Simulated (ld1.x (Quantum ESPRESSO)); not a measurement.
Values are calculated unless marked as measured or tabulated.
Pseudopotentials across the periodic table

Generated with ld1.x 7.5 (TM, RRKJ, ultrasoft, PAW), atompaw 4.2 or ONCVPSP 4.0.1. The cutoff is in Ry: for ld1.x and atompaw files where the sum of valence levels is converged to 10 mRy in a Bessel basis, for ONCV files where the hardest occupied wave has 1 mHa per electron of residual kinetic energy. The error is the largest all-electron minus pseudo excitation energy over each file’s own four to seven test configurations (ionisations up to +4, promotions, holes and added fractions of an electron), all of which were solved. The labels leave out finer settings (local radius, basis sizes, second energies), which also bear on the numbers. Spin-polarised tests are not counted. The rows are a selection from randomly drawn settings: files with unsolved tests, undetermined cutoffs or missed reference levels are left out.

A true bound ghost makes a file unfit for plane-wave use even where its test errors are small: the radial tests pick states by their node count and pass the ghost by.

| element | potential | cutoff (Ry) | largest error (meV) | bound ghosts |
| --- | --- | --- | --- | --- |
| Cl | TM semilocal, PBE, scalar-relativistic, rc 0.90/1.55 (sp), local s, core correction yes, reference 3s2 3p5 | 110 | +298 | none |
| In | TM semilocal, PBE, scalar-relativistic, rc 2.15/2.75 (sp), local p, core correction no, reference 5s2 5p0 | 18 | +239 | none |
| Os | TM, PBE, scalar-relativistic, rc 2.70/3.30/1.50 (spd), local s, core correction yes, reference 5d6.5 6s1.5 6p0 | 35 | -862 | none |
| At | TM, PBEsol, scalar-relativistic, rc 1.65/2.05/1.60 (spd), local smoothed, core correction no, reference 5d10 6s2 6p5 | 70 | +151 | s |

Fill in the row for Ce: RRKJ, LDA (PZ), scalar-relativistic, rc 2.80/3.70/3.35 (spd), local s, core correction yes, reference 5d1 6s1.5 6p0.

cutoff 10 Ry, largest error -49 meV, bound ghosts: none.

Fill in the row for C: RRKJ, PBE, scalar-relativistic, rc 1.00/2.05/2.05 (spd), local s, core correction no, reference 2s2 2p1.5.

cutoff 35 Ry, largest error +657 meV, bound ghosts: none.

Time and hardware: 6 timed runs behind this took 0.76 to 4.7 s of wall time each (median 2.1 s), on one thread (processor not recorded).
